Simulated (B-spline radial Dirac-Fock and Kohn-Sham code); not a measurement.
Kohn-Sham estimates against Dirac-Fock for the levels of Sg

System: the free seaborgium atom, configuration [Rn] 5f14 6d3 7s2 7p1 (not the ground configuration).

The density-functional columns are spherical, spin-unpolarised Dirac-Kohn-Sham results without Breit or QED terms: −ε is minus the orbital energy of the initial state and ΔSCF the difference of two total energies. The reference in the last column comes from Dirac-Fock (average of configuration) total-energy differences with a finite nucleus, the Breit interaction including its frequency dependence, and self-energy and vacuum-polarisation corrections. All numbers are from a radial atomic solver, in eV; a selection of levels is shown. The Kohn-Sham columns are given as differences from the reference. For the 1s level of heavy atoms much of the gap between ΔSCF and the reference is the Breit and QED part, -1228.7 eV here; for other levels the error of the functional can be larger.

```csv
level,LDA −ε − DF,LDA ΔSCF − DF,Dirac-Fock
K (1s),+257.0,+1249.3,164745.6
L1 (2s),-175.1,+18.6,32828.2
L2 (2p1/2),-64.1,+198.5,31795.9
L3 (2p3/2),-157.2,+22.0,23926.8
M1 (3s),-132.3,-75.9,8737.8
M2 (3p1/2),-98.4,-35.8,8261.4
M3 (3p3/2),-106.9,-57.7,6369.4
M4 (3d3/2),-80.1,-19.5,5645.2
M5 (3d5/2),-85.3,-28.6,5303.6
N1 (4s),-80.6,-57.5,2454.8
N2 (4p1/2),-66.8,-43.3,2229.2
N3 (4p3/2),-65.4,-45.5,1698.4
N4 (4d3/2),-48.9,-28.5,1348.9
N5 (4d5/2),-48.6,-29.0,1258.3
N6 (4f5/2),-26.4,-5.0,797.3
N7 (4f7/2),-27.0,-6.1,772.0
O1 (5s),-33.5,-22.5,611.7
O2 (5p1/2),-27.0,-16.2,513.7
O3 (5p3/2),-30.1,-20.5,371.6
O4 (5d3/2),-19.9,-10.8,227.7
O5 (5d5/2),-19.9,-11.1,206.6
O6 (5f5/2),-5.6,+2.0,40.21
O7 (5f7/2),-5.7,+1.7,36.60
P1 (6s),-11.1,-4.6,104.4
P2 (6p1/2),-6.6,-0.5,70.19
P3 (6p3/2),-5.7,-0.3,43.92
"P4,5 (6d)",-2.7,+1.4,8.95
Q1 (7s),-1.4,+2.0,10.14
"Q2,3 (7p)",-1.8,+0.6,4.26
```

Values without a named source are computed, but for edge energies of neutral atoms, which are taken from tables.
